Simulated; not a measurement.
Values are calculated unless marked as measured or tabulated.
Species: Ar3+. Configuration: [Ne] 3s2 3p2 4p1 (not the ground configuration). Code: a radial shooting solver on a logarithmic mesh with Libxc functionals. Model: scalar-relativistic Kohn-Sham, exchange-only r2SCAN, spin-polarised, spherical densities, finite nucleus; open shells are filled with parallel spins first; meta-GGA in the generalised Kohn-Sham scheme; Fermi nuclear charge, rms radius 3.4274 fm.

Radial electron density D(r) = 4 pi r^2 rho(r):

r (bohr)  D(r) (e/bohr)  spin D(r)
0.01031           3.670   0.000300
0.01342           5.538   0.000569
0.01747           8.082    0.00115
0.02275           11.29    0.00245
0.02939           14.81    0.00532
0.03827           18.25     0.0120
0.04983           20.55     0.0270
0.06437           20.80     0.0569
0.08382           18.81      0.115
0.1091            15.81      0.214
0.141             14.35      0.345
0.1836            16.07      0.475
0.239             19.67      0.505
0.3113            20.87      0.344
0.4021            16.96     0.0757
0.5236            9.882    0.00796
0.6817            4.842      0.514
0.8806            3.828       1.40
1.147             3.988       1.90
1.493             2.799       1.42
1.929             1.194      0.674
2.511            0.5191      0.427
3.27             0.4353      0.429
4.258            0.2418      0.242
5.501           0.05673     0.0567
7.163          0.004232    0.00423

D(r) has 3 maxima, at r = 0.0585, 0.292, 1.08 bohr, and minima at 0.141, 0.853 bohr, inside which lie 2.17, 10.45 electrons.

Timing: the calculation behind this needed 0.1 s of wall time on one thread (processor not recorded).
